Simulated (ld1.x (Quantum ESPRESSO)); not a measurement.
**PW91 TM dataset for hydrogen (H), non-relativistic all-electron reference.**

```
Element                 : hydrogen
Generator               : ld1.x (Quantum ESPRESSO) 7.5
Type                    : norm-conserving Troullier–Martins (Kleinman–Bylander form)
Functional              : PW91
Relativity              : non-relativistic
Frozen core             : none
Valence charge          : 1
Reference configuration : 1s1
Partial waves           : 2p channel at -0.05 Ry: rc 1.05 bohr; 1s (bound): rc 1.00 bohr
Local potential         : the s channel
Core correction         : none
```

All-electron outer shells of the reference configuration (PW91, non-relativistic, ld1.x):

| shell | level (eV) | outermost node (bohr) | outermost maximum (bohr) |
| --- | --- | --- | --- |
| 1s | -6.55 | – | 1.03 |

Calculated quality:

```
Cutoffs needed : 25 Ry and 50 Ry (the cutoffs (Ry, on a coarse ladder) from which the occupation-weighted sum of valence levels, in a spherical-Bessel basis at the reference potential, stays within 10 and 1 mRy of its value at 400 Ry)
Ghost test     : no extra level below or beside the all-electron valence levels (p, s, d, f tested) (spherical-Bessel basis up to 400 Ry, 20 bohr box)
```

Generation and tests took about 0.3 s on one core of a shared server CPU.
